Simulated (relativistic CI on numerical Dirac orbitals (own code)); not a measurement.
# Forbidden transitions in Rf⁴²⁺

These numbers are calculated, not measured: Dirac-Coulomb-Breit CI, KLI orbitals optimised for each configuration, model QED, unscaled Slater integrals (own radial code, finite nucleus).

Configuration list (outside the closed core [Kr]): 4d¹⁰4f¹⁴5s², 4d¹⁰4f¹⁴5s5p, 4d¹⁰4f¹⁴5s5d, 4d¹⁰4f¹⁴5s5f, 4d¹⁰4f¹⁴5p5d, 4d¹⁰4f¹⁴5s5g, 4d¹⁰4f¹³5s²5p, 4d¹⁰4f¹³5s²5d, 4d¹⁰4f¹⁴5s6s, 4d¹⁰4f¹⁴5p5g, 4d¹⁰4f¹⁴5d5f, 4d¹⁰4f¹⁴5s6p, 4d¹⁰4f¹³5s²5f, 4d¹⁰4f¹⁴5s6d, 4d⁹4f¹⁴5s²5p, 4d¹⁰4f¹³5s²6s, 4d¹⁰4f¹⁴5s6f, 4d¹⁰4f¹⁴5p², 4d¹⁰4f¹³5p³, 4d¹⁰4f¹³5p²5d, 4d¹⁰4f¹⁴5d², 4d¹⁰4f¹³5p5d², 4d¹⁰4f¹³5d³, 4d¹⁰4f¹⁴5f², 4d¹⁰4f¹³5p5f², 4d¹⁰4f¹³5d5f², 4d¹⁰4f¹⁴5p5f, 4d¹⁰4f¹³5p²5f, 4d¹⁰4f¹³5p5d5f, 4d¹⁰4f¹⁴5g², 4d¹⁰4f¹³5p5g², 4d¹⁰4f¹³5d5g², 4d¹⁰4f¹⁴5d5g, 4d¹⁰4f¹³5p5d5g, 4d¹⁰4f¹³5d²5g. Double excitations out of closed p, d and f shells are left out; levels of such configurations are missing from the list, as are those of other unlisted configurations, and high levels can miss mixing partners. These lack a partner that the ground configuration has and come out too high: 4d⁹4f¹⁴5s²5p, 4d¹⁰4f¹³5s²6s, 4d¹⁰4f¹³5s²5f.

| λ vac (Å) | Lower | Upper | Type | A (s⁻¹) | E lower (eV) | E upper (eV) |
| --- | --- | --- | --- | --- | --- | --- |
| 20.874 | 4d¹⁰4f¹⁴5p² ³P1 [7] | 4d¹⁰4f¹³5p³ ³F2 [178] | E2 | 3.60e+07 | 351.75 | 945.71 |
| 20.980 | 4d¹⁰4f¹⁴5p² ¹D2 [8] | 4d¹⁰4f¹³5p³ ³G3 [176] | E2 | 3.84e+07 | 353.20 | 944.16 |
| 21.167 | 4d¹⁰4f¹⁴5p² ³P1 [7] | 4d¹⁰4f¹³5p³ ³F3 [165] | E2 | 4.98e+07 | 351.75 | 937.50 |
| 21.177 | 4d¹⁰4f¹⁴5p² ¹D2 [8] | 4d¹⁰4f¹³5p³ ³P1 [168] | E2 | 6.99e+07 | 353.20 | 938.68 |
| 21.314 | 4d¹⁰4f¹⁴5p² ³P0 [4] | 4d¹⁰4f¹³5p³ ³F2 [77] | E2 | 1.05e+08 | 190.37 | 772.08 |
| 21.343 | 4d¹⁰4f¹⁴5p² ³P1 [7] | 4d¹⁰4f¹³5p³ ⁵F1 [157] | E2 | 7.76e+07 | 351.75 | 932.67 |
| 21.533 | 4d¹⁰4f¹⁴5s² ¹S0 [1] | 4d¹⁰4f¹³5s²5p ³F2 [29] | E2 | 8.42e+07 | 0.00 | 575.79 |
| 21.826 | 4d¹⁰4f¹⁴5p² ³P1 [7] | 4d¹⁰4f¹³5p³ ³D3 [141] | E2 | 2.05e+07 | 351.75 | 919.81 |
| 22.043 | 4d¹⁰4f¹⁴5p² ³P1 [7] | 4d¹⁰4f¹³5p³ ¹D2 [133] | E2 | 7.74e+07 | 351.75 | 914.20 |
| 22.073 | 4d¹⁰4f¹⁴5p² ³P1 [7] | 4d¹⁰4f¹³5p³ ¹P1 [130] | E2 | 9.44e+07 | 351.75 | 913.44 |
| 22.101 | 4d¹⁰4f¹⁴5p² ¹D2 [8] | 4d¹⁰4f¹³5p³ ¹D2 [133] | E2 | 1.90e+08 | 353.20 | 914.20 |
| 22.111 | 4d¹⁰4f¹⁴5p² ¹D2 [8] | 4d¹⁰4f¹³5p³ ¹F3 [132] | E2 | 3.10e+08 | 353.20 | 913.94 |
| 22.131 | 4d¹⁰4f¹⁴5p² ¹D2 [8] | 4d¹⁰4f¹³5p³ ¹P1 [130] | E2 | 8.31e+07 | 353.20 | 913.44 |
| 22.152 | 4d¹⁰4f¹⁴5p² ¹D2 [8] | 4d¹⁰4f¹³5p³ ³F4 [127] | E2 | 2.94e+08 | 353.20 | 912.91 |
| 22.215 | 4d¹⁰4f¹⁴5p² ³P1 [7] | 4d¹⁰4f¹³5p³ ³F2 [122] | E2 | 1.99e+08 | 351.75 | 909.85 |
| 22.223 | 4d¹⁰4f¹⁴5p² ³P1 [7] | 4d¹⁰4f¹³5p³ ³F3 [120] | E2 | 3.14e+08 | 351.75 | 909.67 |
| 22.252 | 4d¹⁰4f¹⁴5p5d ³F°2 [17] | 4d¹⁰4f¹³5p²5d ³P°0 [220] | E2 | 3.26e+08 | 491.41 | 1048.58 |
| 22.323 | 4d¹⁰4f¹⁴5p² ³P0 [4] | 4d¹⁰4f¹³5p³ ³D2 [64] | E2 | 3.53e+08 | 190.37 | 745.79 |
| 22.326 | 4d¹⁰4f¹⁴5p² ¹D2 [8] | 4d¹⁰4f¹³5p³ ³F4 [117] | E2 | 4.85e+07 | 353.20 | 908.54 |
| 22.543 | 4d¹⁰4f¹⁴5s² ¹S0 [1] | 4d¹⁰4f¹³5s²5p ¹D2 [24] | E2 | 3.29e+08 | 0.00 | 549.98 |
| 29.401 | 4d¹⁰4f¹⁴5p² ³P1 [7] | 4d¹⁰4f¹³5p³ ³F3 [78] | E2 | 2.35e+07 | 351.75 | 773.45 |
| 29.497 | 4d¹⁰4f¹⁴5p² ³P1 [7] | 4d¹⁰4f¹³5p³ ³F2 [77] | E2 | 3.83e+07 | 351.75 | 772.08 |
| 29.503 | 4d¹⁰4f¹⁴5p² ¹D2 [8] | 4d¹⁰4f¹³5p³ ³F3 [78] | E2 | 2.91e+07 | 353.20 | 773.45 |
| 29.644 | 4d¹⁰4f¹⁴5p² ¹S0 [20] | 4d¹⁰4f¹³5p³ ³F2 [178] | E2 | 6.94e+07 | 527.46 | 945.71 |
| 29.690 | 4d¹⁰4f¹⁴5p² ¹D2 [8] | 4d¹⁰4f¹³5p³ ³G4 [76] | E2 | 5.61e+07 | 353.20 | 770.80 |
| 29.756 | 4d¹⁰4f¹⁴5p² ³P2 [19] | 4d¹⁰4f¹³5p³ ³F3 [165] | E2 | 6.62e+07 | 520.82 | 937.50 |
| 29.756 | 4d¹⁰4f¹⁴5p² ³P1 [7] | 4d¹⁰4f¹³5p³ ³D1 [75] | E2 | 4.44e+07 | 351.75 | 768.41 |
| 73.519 | 4d¹⁰4f¹³5s²5p ³G3 [13] | 4d¹⁰4f¹³5s²5p ³G4 [28] | M1 | 2.01e+07 | 405.74 | 574.38 |
| 74.192 | 4d¹⁰4f¹³5s²5p ³G4 [10] | 4d¹⁰4f¹³5s²5p ³G5 [23] | M1 | 1.98e+07 | 382.14 | 549.25 |
| 76.949 | 4d¹⁰4f¹⁴5s5p ³P°1 [3] | 4d¹⁰4f¹⁴5s5p ³P°2 [5] | M1 | 1.89e+07 | 91.29 | 252.41 |

Terms are leading LS components. Brackets give the number of a level in order of energy, since labels repeat. The list gives strong lines, with weight on those to low levels, among the lowest 400 of 10583 levels, so that lines to higher ones, which can be the strongest, are missing. Levels whose partners in the same complex of configurations lie outside the list can be far off, and so can their lines. Rates are taken at the computed energies, electric ones in the length gauge.

At this charge energies of transitions that change n are usually good to better than 1 %, and those within a shell (Δn = 0) to a few per cent.

LS names give the leading component of a level, which can be under half, so a name can repeat, a term be missing and a line seem to break the LS rules.

The calculation behind this took 18 s on one thread of Arm Neoverse V1. The host was shared with other jobs, which can slow a run.
